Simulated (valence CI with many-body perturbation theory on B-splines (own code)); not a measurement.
Values are calculated unless marked as measured or tabulated.
## From CI to CI+MBPT in Am VII

Method: valence CI with perturbative core correlation (CI+MBPT): three valence electrons over a frozen Dirac-Fock core [Rn], a basis of 8 s, 8 p, 9 d, 9 f, 6 g, 3 h, 2 i functions for each j, with the one-electron correlation potential Σ1, the two-electron term Σ2, the three-electron term Σ3, Breit, model QED; the open f shell's mean field enters the energy denominators; selected CI, second order for the rest, scaled by the run's own slope (own B-spline code, finite nucleus).

Against measured spectra of neutral and singly charged lanthanides and actinides this method errs by a few hundred cm⁻¹ within a configuration and by up to about 5,000 between configurations. No measured spectrum was set against this ion. As an estimate, terms of the open shell hold to a few per cent of their energy, and close levels can change places. Core correlation moves these levels by up to 6100 cm⁻¹, and in measured spectra 5 to 20 % of such shifts remained as error; rates that hang on mixing are uncertain with them. Only levels of the ground parity were solved; by the run's estimate the other parity begins above the list, which can be wrong where configurations are misplaced.

Each rung adds one term. CI alone is the Dirac-Coulomb CI over the frozen core; QED comes last and gives the full result, which names the levels. Energies are above (5f5/2^3) J=9/2 on the same rung, in eV. A blank means that the level has no clear partner on that rung.

Levels are named by their leading jj configuration (3d3/2^4 stands for four electrons in 3d with j = 3/2), which in mixed levels can hold well under half, so a name can repeat and another be missing. Letters in brackets count levels of one name in rising energy.

```csv
Level,CI alone,Σ1,Σ2,Σ3,Breit,QED,Full
(5f5/2^2 5f7/2) J=11/2 [a],0.9321,+0.0934,+0.1041,+0.0093,-0.0386,+0.0056,1.106
(5f5/2^3) J=3/2,1.627,+0.0344,-0.3773,+0.0361,+0.0066,+0.0009,1.328
(5f5/2 5f7/2^2) J=13/2 [a],1.738,+0.1563,+0.1374,+0.0119,-0.0623,+0.0087,1.990
(5f5/2^3) J=5/2,2.262,+0.0917,-0.3297,+0.0138,-0.0085,+0.0033,2.033
(5f5/2^2 5f7/2) J=9/2,2.033,+0.1032,-0.0160,-0.0448,-0.0295,+0.0052,2.051
(5f5/2^2 5f7/2) J=5/2 [a],2.643,+0.0946,-0.3806,+0.0175,-0.0224,+0.0052,2.357
(5f5/2^2 5f7/2) J=3/2 [a],2.433,+0.1222,-0.2463,+0.1385,-0.0280,+0.0061,2.426
(5f5/2^2 5f7/2) J=7/2 [a],2.549,+0.1272,-0.1435,-0.0363,-0.0346,+0.0064,2.469
(5f5/2 5f7/2^2) J=15/2,2.442,+0.1990,+0.1299,+0.0049,-0.0757,+0.0103,2.711
(5f5/2^2 5f7/2) J=7/2 [b],3.076,+0.1463,-0.3484,+0.0243,-0.0338,+0.0070,2.871
(5f5/2 5f7/2^2) J=9/2 [a],3.253,+0.2044,-0.1047,-0.0019,-0.0614,+0.0104,3.300
(5f5/2 5f7/2^2) J=11/2 [a],3.329,+0.1999,-0.0927,+0.0385,-0.0564,+0.0093,3.428
(5f5/2^2 5f7/2) J=3/2 [b],3.639,+0.1823,-0.4344,+0.0795,-0.0325,+0.0075,3.442
(5f5/2 5f7/2^2) J=13/2 [b],3.394,+0.1700,-0.0453,-0.0065,-0.0584,+0.0091,3.463
(5f5/2^2 5f7/2) J=1/2,3.730,+0.1567,-0.4496,+0.1317,-0.0257,+0.0065,3.550
(5f5/2^2 5f7/2) J=5/2 [b],,,-0.5558,+0.0738,-0.0180,+0.0056,3.708
(5f5/2 5f7/2^2) J=9/2 [b],3.876,+0.2066,-0.2554,-0.0009,-0.0630,+0.0109,3.774
(5f5/2 5f7/2^2) J=7/2 [a],3.721,+0.2185,-0.0365,-0.0543,-0.0657,+0.0117,3.795
(5f5/2^2 5f7/2) J=15/2,4.048,+0.2043,-0.1857,+0.0166,-0.0705,+0.0104,4.023
```

The middle columns are the shifts that each term adds.

How does the ionisation energy move along the ladder, and which term matters most?

CI alone 80.778, + Σ1 84.425, + Σ2 88.744, + Σ3 88.778, + Breit 88.899, + QED 88.944 eV. The largest step is Σ2, 4.319 eV. NIST lists 95 ± 5 eV (theoretical).

The calculation behind this took 2 min on one thread of Intel Xeon at 2.3 GHz. The host was shared with other jobs, which can slow a run.
